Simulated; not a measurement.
Results of a calculation; reference values are marked as such.
Cn51+, configuration [Kr] 4d10 4f14 5s1 (not the ground configuration). Level of theory: scalar-relativistic Kohn-Sham, BLYP, spin-unpolarised, spherical densities, finite nucleus; Fermi nuclear charge, rms radius 6.07 fm (estimated from 0.836 A^(1/3) + 0.57 fm) (a radial shooting solver on a logarithmic mesh with Libxc functionals).

X-ray form factor f0, the Fourier transform of the density (f0(0) = 61):

sin(theta)/lambda (1/angstrom),f0 (electrons)
0.05,60.950
0.1,60.800
0.15,60.552
0.2,60.207
0.25,59.768
0.3,59.238
0.4,57.919
0.5,56.287
0.6,54.385
0.8,49.967
1,45.068
1.25,38.842
1.5,33.044
2,23.952

Time and hardware: the calculation behind this took 0.13 s of wall time on one thread (processor not recorded).
